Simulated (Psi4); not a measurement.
Intended: ClLi, triplet, at a GFN2-xTB geometry (such geometries of metal compounds can be far from the true shape) (a higher spin typed on purpose: for a closed-shell molecule this is an excited state), TPSS/6-311G** (Psi4).

Here is a job for Psi4.
```
memory 2 GB

molecule {
0 3
Li   -0.00000000   -0.00000000   -2.11992297
Cl    0.00000000    0.00000000    0.37410405
units bohr
}

set {
  basis 6-311g**
  reference uks
}

energy('tpss')
print_variables()
```

What the program printed (banner, timings and long lists left out):

```
   => Loading Basis Set <=

    Name: 6-311G**
    Role: ORBITAL
    Keyword: BASIS

         ---------------------------------------------------------
                                   SCF
               by Justin Turney, Rob Parrish, Andy Simmonett
                          and Daniel G. A. Smith
                              UKS Reference
         ---------------------------------------------------------

  ==> Geometry <==

    Molecular point group: c2v
    Full point group: C_inf_v

    Geometry (in Bohr), charge = 0, multiplicity = 3:

       Center              X                  Y                   Z               Mass
    ------------   -----------------  -----------------  -----------------  -----------------
         LI           0.000000000000     0.000000000000    -2.077255265588     7.016003436600
         CL           0.000000000000     0.000000000000     0.416771754412    34.968852682000

  Running in c2v symmetry.

  Rotational constants: A = ************  B =      1.65620  C =      1.65620 [cm^-1]
  Rotational constants: A = ************  B =  49651.69946  C =  49651.69946 [MHz]
  Nuclear repulsion =   20.448856243746707

  Charge       = 0
  Multiplicity = 3
  Electrons    = 20
  Nalpha       = 11
  Nbeta        = 9

  ==> Algorithm <==

  SCF Algorithm Type is DF.
  DIIS enabled.
  MOM disabled.
  Fractional occupation disabled.
  Guess Type is SAD.
  Energy threshold   = 1.00e-06
  Density threshold  = 1.00e-06
  Integral threshold = 1.00e-12

  ==> Primary Basis <==

  Basis Set: 6-311G**
    Blend: 6-311G**
    Number of shells: 20
    Number of basis functions: 44
    Number of Cartesian functions: 46
    Spherical Harmonics?: true
    Max angular momentum: 2

  ==> DFT Potential <==

   => LibXC <=

    Version 7.1.2
    S. Lehtola, C. Steigemann, M. J. T. Oliveira, and M. A. L. Marques,  SoftwareX 7, 1–5 (2018) (10.1016/j.softx.2017.11.002)

   => Composite Functional: TPSS <=

    TPSS Meta-GGA XC Functional

    J. Tao, et al., Phys. Rev. Lett., 91, 146401, 2003

    Deriv               =              1
    GGA                 =           TRUE
    Meta                =           TRUE

    Exchange Hybrid     =          FALSE
    MP2 Hybrid          =          FALSE

   => Exchange Functionals <=

    1.0000   XC_MGGA_X_TPSS

   => Correlation Functionals <=

    1.0000   XC_MGGA_C_TPSS

   => LibXC Density Thresholds  <==

    XC_MGGA_C_TPSS:  1.00E-15
    XC_MGGA_X_TPSS:  1.00E-15

   => Molecular Quadrature <=

[...]

   @Spin Contamination Metric:   2.246652313E-03
   @S^2 Expected:                2.000000000E+00
   @S^2 Observed:                2.002246652E+00
   @S   Expected:                1.000000000E+00
   @S   Observed:                1.000000000E+00

    Orbital Energies [Eh]
    ---------------------

    Alpha Occupied:

[...]
    Alpha Virtual:

[...]
    Beta Occupied:

[...]
    Beta Virtual:

[...]
    Final Occupation by Irrep:
             A1    A2    B1    B2
    DOCC [     5,    0,    2,    2 ]
    SOCC [     2,    0,    0,    0 ]
    NA   [     7,    0,    2,    2 ]
    NB   [     5,    0,    2,    2 ]

  @DF-UKS Final Energy:  -467.37075235369304

   => Energetics <=

    Nuclear Repulsion Energy =             20.4488562437467074
    One-Electron Energy =                -682.8900000454391375
    Two-Electron Energy =                 225.2606883819773884
    DFT Exchange-Correlation Energy =     -30.1902969339780114
    Empirical Dispersion Energy =           0.0000000000000000
    VV10 Nonlocal Energy =                  0.0000000000000000
    Total Energy =                       -467.3707523536930353

  UHF NO Occupations:
  HONO-2 :    5 A1 1.9990524
  HONO-1 :    6 A1 1.0000000
  HONO-0 :    7 A1 1.0000000
  LUNO+0 :    8 A1 0.0009476
  LUNO+1 :    3 B2 0.0000847
  LUNO+2 :    3 B1 0.0000847
  LUNO+3 :    9 A1 0.0000066

Computation Completed

Properties will be evaluated at   0.000000,   0.000000,   0.000000 [a0]

Properties computed using the SCF density matrix

 Multipole Moments:

 ------------------------------------------------------------------------------------
     Multipole            Electronic (a.u.)      Nuclear  (a.u.)        Total (a.u.)
 ------------------------------------------------------------------------------------

 L = 1.  Multiply by 2.5417464519 to convert [e a0] to [Debye]
 Dipole X            :          0.0000000            0.0000000            0.0000000
 Dipole Y            :          0.0000000            0.0000000            0.0000000
 Dipole Z            :          0.7939251            0.8533540            1.6472791
 Magnitude           :                                                    1.6472791

 ------------------------------------------------------------------------------------

  Variable Map:
  ----------------------------------------------------------------------------
[...]
  Array Variable Map:
  ----------------------------------------------------------------------------
[...]
[...]
```

### Question
Find the mistake and give the fix.

### Answer
Units bohr was typed over coordinates in ångström. The run ends without an error, but with the wrong result: -467.37075 Eh against -467.65138 Eh for the correct input (176.1 kcal/mol). Signs: nuclear repulsion 20.45 Eh in place of 10.82 Eh. Mend: drop the line.
```diff
-units bohr
 }
```
